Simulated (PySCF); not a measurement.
## Radial density of Fm⁹⁹⁺ (fermium, charge +99)

M06, 1s1, 2S determinant. Calculation: PySCF 2.14, in an even-tempered Gaussian basis (15 s from 400 bohr⁻², ratio 2.2; 7 p from 600 bohr⁻², ratio 2.4; 4 d from 1800 bohr⁻², ratio 2.4; 3 f from 2700 bohr⁻², ratio 2.4; 3 g from 4000 bohr⁻², ratio 2.4); the non-relativistic Hamiltonian (point nucleus).

```json
{"r (bohr)": "0.000257", "4πr²ρ (e/bohr)": "0.2506", "4πr²(ρα − ρβ)": "0.2506"}
{"r (bohr)": "0.000432", "4πr²ρ (e/bohr)": "0.6848", "4πr²(ρα − ρβ)": "0.6848"}
{"r (bohr)": "0.000727", "4πr²ρ (e/bohr)": "1.827", "4πr²(ρα − ρβ)": "1.8265"}
{"r (bohr)": "0.00122", "4πr²ρ (e/bohr)": "4.681", "4πr²(ρα − ρβ)": "4.6811"}
{"r (bohr)": "0.00206", "4πr²ρ (e/bohr)": "11.21", "4πr²(ρα − ρβ)": "11.2119"}
{"r (bohr)": "0.00346", "4πr²ρ (e/bohr)": "23.97", "4πr²(ρα − ρβ)": "23.9670"}
{"r (bohr)": "0.00582", "4πr²ρ (e/bohr)": "42.29", "4πr²(ρα − ρβ)": "42.2888"}
{"r (bohr)": "0.00978", "4πr²ρ (e/bohr)": "54.09", "4πr²(ρα − ρβ)": "54.0910"}
{"r (bohr)": "0.0165", "4πr²ρ (e/bohr)": "40.29", "4πr²(ρα − ρβ)": "40.2909"}
{"r (bohr)": "0.0277", "4πr²ρ (e/bohr)": "12.09", "4πr²(ρα − ρβ)": "12.0852"}
{"r (bohr)": "0.0466", "4πr²ρ (e/bohr)": "0.7839", "4πr²(ρα − ρβ)": "0.7839"}
{"r (bohr)": "0.0783", "4πr²ρ (e/bohr)": "0.003781", "4πr²(ρα − ρβ)": "0.0038"}
```

A non-relativistic calculation at this Z misses sizeable relativistic shifts. For one electron the Hartree and exchange-correlation energies should cancel; what remains is the self-interaction error.
